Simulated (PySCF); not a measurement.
An unknown is described by computed data only.

Elements present: C, H and N. Monoisotopic mass: 121.0640 u.

* Triplet: lowest triplet excitation (Tamm–Dancoff): 2.60 eV [TDA CAM-B3LYP/def2-SVPD]
* Rotational structure: rotational constants A, B, C: 2.677, 1.602, 1.019 GHz [GFN2-xTB]
* Polarisability: 90.4 au [CAM-B3LYP/def2-SVPD]
* UV, strongest line: among the 8 lowest singlet transitions: S5 at 5.34 eV (232 nm, f = 0.279) [TDDFT CAM-B3LYP/def2-SVPD]
* 13C NMR: chemical shifts (computed TMS as zero) by class: 157.9 (1 C), 147.2 (1 C), 138.6 (1 C), 131.0 (1 C), 130.8 (1 C), 23.0 (1 C) ppm [GIAO PBE0/pcSseg-1]
* NMR, other nuclei: isotropic shieldings of nuclei other than C and H, by class: -267 (1 N), -167 (1 N), -165 (1 N) ppm [GIAO PBE0/pcSseg-1]
* UV, first state: lowest singlet excitation: 3.46 eV (358 nm, f = 0.004) [TDDFT CAM-B3LYP/def2-SVPD]
* Dipole: 5.86 D [CAM-B3LYP/def2-SVPD]

Gas-phase values; electronic properties from PySCF, density fitting. Levels stand in brackets. One conformer (not necessarily the lowest) at the GFN2-xTB geometry, without solvent, vibrations or thermal averaging. NMR values are class means; diastereotopic atoms form classes of their own.

Question: Which formula fits the mass and the elements?

Answer: C6H7N3 (calculated 121.0640). No other formula that holds each of these elements comes within 0.0003 u with a fitting electron parity and a possible valence count.

Question: Give a SMILES that accounts for the data.

Answer: Numbering: `[CH2:1]=[CH:2][c:3]1[cH:4][n:5][n:6][n:7][c:8]1[CH3:9]`. Its formula, C6H7N3, gives 5 degrees of unsaturation: 1 ring and 4 π bonds in the structure found (Kekulé form). 6 carbons fall into 6 classes; from least to most shielded: substituted aromatic carbon [C8] (157.9 ppm), aromatic CH next to a ring nitrogen [C4] (147.2 ppm), alkene CH carbon [C2] (138.6 ppm), terminal =CH2 carbon [C1] (131.0 ppm), substituted aromatic carbon [C3] (130.8 ppm), benzylic-type carbon [C9] (23.0 ppm). The other shieldings belong to: -267 ppm, pyridine-type nitrogen [N6]; -167 ppm, pyridine-type nitrogen [N7]; -165 ppm, pyridine-type nitrogen [N5]. S1 is mainly HOMO→LUMO (weight 0.90); the largest Löwdin shares of the orbital it empties are 0.47 on a pyridine-type nitrogen, 0.20 on each of 2 atoms of one kind (pyridine-type nitrogen) and 0.05 on a substituted aromatic carbon, of the orbital it fills 0.17 on a pyridine-type nitrogen, 0.16 on the terminal =CH2 carbon, 0.16 on a substituted aromatic carbon and 0.11 on the alkene CH carbon. The optimised geometry has point group C1 and is an asymmetric top. Structure: `C=Cc1cnnnc1C`. Computed isomers that give other values at the same levels: `C=Cc1nncn1C=C` (13C chemical shifts (computed TMS as zero) by class: 154.0 (1 C), 140.6 (1 C), 131.9 (1 C), 130.3 (1 C), 124.2 (1 C), 105.1 (1 C) ppm); `c1nncc(C2CC2)n1` (13C chemical shifts (computed TMS as zero) by class: 169.8 (1 C), 162.3 (1 C), 156.8 (1 C), 17.9 (2 C), 17.5 (1 C) ppm); `C=Cc1cc(C)nnn1` (13C chemical shifts (computed TMS as zero) by class: 163.2 (1 C), 156.1 (1 C), 139.8 (1 C), 136.5 (1 C), 120.6 (1 C), 24.6 (1 C) ppm). The assignments are read from this structure; whether some other isomer fits the data as well wasn't checked.

The values belong to the conformer `[CH2:1]=[CH:2][c:3]1[cH:4][n:5][n:6][n:7][c:8]1[CH3:9]`: C1–C2–C3–C4 -30°.

Wall times with 16 atoms in the input: PBE0/pcSseg-1 NMR shielding (4 runs), 27 s to 1.8 min each; TDDFT CAM-B3LYP/def2-SVPD, 55 s. They ran on one thread of Arm Neoverse V1 or Arm Neoverse V2 (where recorded). Each time covers all that its run computed. Some hosts were shared with other jobs.
